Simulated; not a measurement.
A set of 12 reactions (substitution), with CCSD(T)/CBS values in kJ/mol:

| reaction | ΔE |
| --- | --- |
| `CC(=N)[SiH3]` + `O[SiH2]O` → `CC(=N)O[SiH2]O` + SiH₄ | -14.0 |
| `[CH3][SnH]([F])[SH]` + `[F][Al]([Cl])[SeH]` → `C[Se][Al]([F])[Cl]` + `[F][SnH2][SH]` | 53.0 |
| `OC([SiH3])[TeH]` + H–F → `FC([SiH3])[TeH]` + H₂O | 9.5 |
| `CCCBr` + `F[Si](S)(Cl)Cl` → `CS[Si](F)(Cl)Cl` + `CCBr` | 9.1 |
| `C=C([SiH3])Br` + `OC=S` → `C=C([SiH3])OC=S` + HBr | 22.8 |
| `CC[O][GaH2]` + `[OH][Hf]([F])([SH])[Cl]` → `C[S][Hf]([OH])([F])[Cl]` + `C[O][GaH2]` | 30.4 |
| `CCCCO` + NH₃ → `CCCN` + CH₃OH | 49.4 |
| `BBC(F)C=C` + H–F → `C=CC(F)F` + `BB` | 49.7 |
| `[CH3][Ge][OH]` + `[OH][Sc]([OH])[OH]` → `C[O][Sc]([OH])[OH]` + `[OH][GeH]` | 93.2 |
| `C=C(Cl)[TeH]` + `CCO` → `C=C(Cl)OCC` + H₂Te | 13.8 |
| `NC[SiH3]` + `[SH][GeH3]` → `NC[S][GeH3]` + SiH₄ | 20.4 |
| `C=[C](C)[AlH2]` + `B1CN1` → `CN1BC1` + `C=[CH][AlH2]` | 18.0 |

Gas-phase electronic energies from the program, PBE0-D4/def2-TZVP geometries. CCSD(T)/CBS is the MP2 limit (def2-TZVPP, def2-QZVPP) plus CCSD(T) − MP2 in def2-TZVPP, frozen cores. This one scheme is used for every species. Functionals use def2-TZVPP. B3LYP here is the variant with VWN-RPA as its local correlation; programs differ in this. Elements past krypton have def2 core potentials. For Br, Ga, Ge, Hf, Sc, Se, Sn, Te outer-core shells are correlated without core-valence functions, which leaves a few kJ/mol of doubt a bond. Scalar relativity is left out up to krypton. Each species was taken in one conformer, which may not be the lowest.

Question: Give the mean, mean absolute and largest difference (level minus CCSD(T)/CBS, kJ/mol) for: PBE-D4, PBE0-D4, ωB97X-V, B2PLYP, PBE, PBE0, B3LYP, HF/def2-TZVPP, CCSD/def2-TZVPP, CCSD(T)/def2-TZVPP, HF/def2-QZVPP, SCS-MP2/def2-QZVPP, MP2/CBS(def2), CCSD/CBS(def2). (Best estimate.)

Answer: Computed: 
```json
{"level": "PBE-D4", "mean": "-4.9", "mean absolute": "4.9", "largest": "-12.4"}
{"level": "PBE0-D4", "mean": "-4.2", "mean absolute": "4.3", "largest": "-13.6"}
{"level": "ωB97X-V", "mean": "-6.9", "mean absolute": "7.0", "largest": "-17.4"}
{"level": "B2PLYP", "mean": "-4.8", "mean absolute": "5.2", "largest": "-13.9"}
{"level": "PBE", "mean": "-5.2", "mean absolute": "5.5", "largest": "-13.0"}
{"level": "PBE0", "mean": "-4.4", "mean absolute": "5.0", "largest": "-14.0"}
{"level": "B3LYP", "mean": "-7.3", "mean absolute": "8.3", "largest": "-22.2"}
{"level": "HF/def2-TZVPP", "mean": "-11.0", "mean absolute": "12.4", "largest": "-44.4"}
{"level": "CCSD/def2-TZVPP", "mean": "-2.7", "mean absolute": "4.3", "largest": "-10.8"}
{"level": "CCSD(T)/def2-TZVPP", "mean": "-2.4", "mean absolute": "3.1", "largest": "-7.7"}
{"level": "HF/def2-QZVPP", "mean": "-10.8", "mean absolute": "12.4", "largest": "-44.2"}
{"level": "SCS-MP2/def2-QZVPP", "mean": "-0.6", "mean absolute": "1.8", "largest": "3.6"}
{"level": "MP2/CBS(def2)", "mean": "3.8", "mean absolute": "4.8", "largest": "12.3"}
{"level": "CCSD/CBS(def2)", "mean": "-0.3", "mean absolute": "1.3", "largest": "-4.8"}
```

The largest T1 diagnostic in the set is 0.018, for `OC=S` (customary mark 0.02).

CCSD(T)/CBS is a level of theory with its own doubt, and the functionals carry their triple-zeta basis error, so these figures describe this set and don't rank the functionals.

Wall-clock times of runs on species here (2 to 15 atoms): PBE-D4/def2-TZVPP single point (46 runs), 0.2 to 7 s each on 2 to 4 threads, plus one NVIDIA H100 GPU for 3 of the runs; PBE0-D4/def2-TZVPP single point (46 runs), 0.15 to 7 s each on 2 to 4 threads, plus one NVIDIA H100 GPU for 3 of the runs; CCSD(T)/def2-QZVPP single point (13 runs), 0.75 s to 8.6 min each on 2 threads, plus one NVIDIA H100 GPU for 4 of the runs; MP2/def2-QZVPP single point (33 runs), 3.2 to 45 s each on 2 to 4 threads, plus one NVIDIA H100 GPU for 3 of the runs; CCSD(T)/def2-TZVPP single point (45 runs), 0.25 s to 16 min each on 2 to 4 threads, plus one NVIDIA H100 GPU for 6 of the runs; PBE0-D4/def2-TZVP vibrational analysis (36 runs), 0.8 s to 3.7 min each on 2 to 4 threads. They ran on various AMD EPYC, Arm Neoverse and Intel Xeon processors (where recorded). Some hosts and some GPUs were shared, and the program was a development build.
